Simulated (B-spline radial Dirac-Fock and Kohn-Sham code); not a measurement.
## Ra²⁺: M4-N45N45 lines in intermediate coupling

System: the Ra²⁺ ion in the configuration 1s2 2s2 2p6 3s2 3p6 3d10 4s2 4p6 4d10 4f14 5s2 5p6 5d10 6s2 6p6.

These are calculated numbers from a radial atomic solver; the model is ΔSCF Dirac-Fock with Breit, self-energy and vacuum polarisation, finite nucleus, configuration average. The two-hole levels come from diagonalising the Coulomb interaction among the jj configurations; intensities are independent-particle Coulomb rates. Kinetic energies are from the vacuum level. The model has no electron correlation.

```
kinetic energy (eV)  J  leading jj holes (weight)  leading LS term (weight)
             1899.8  0                N4N4 (0.99)                ¹S0 (0.51)
             1911.0  2                N4N4 (0.99)                ³F2 (0.60)
             1939.7  4                N4N5 (0.99)                ¹G4 (0.86)
             1940.5  1                N4N5 (1.00)                ³P1 (1.00)
             1942.5  2                N4N5 (0.99)                ³P2 (0.51)
             1946.8  3                N4N5 (1.00)                ³F3 (1.00)
             1966.1  0                N5N5 (0.99)                ³P0 (0.51)
             1975.1  2                N5N5 (1.00)                ¹D2 (0.49)
             1979.0  4                N5N5 (0.99)                ³F4 (0.86)
```

The intensity is shared as follows: 1939.7 eV 29.0 %, 1911.0 eV 25.6 %, 1946.8 eV 14.4 %, 1942.5 eV 13.2 %, 1940.5 eV 8.9 %, 1899.8 eV 8.4 %, 1975.1 eV 0.4 %, 1979.0 eV 0.1 %, 1966.1 eV 0.0 %.

The strongest line, by its leading LS label ¹G4, lies at 1939.7 eV. The mean weight of the leading component is 0.99 in jj and 0.71 in LS coupling, so jj labels describe these levels better.
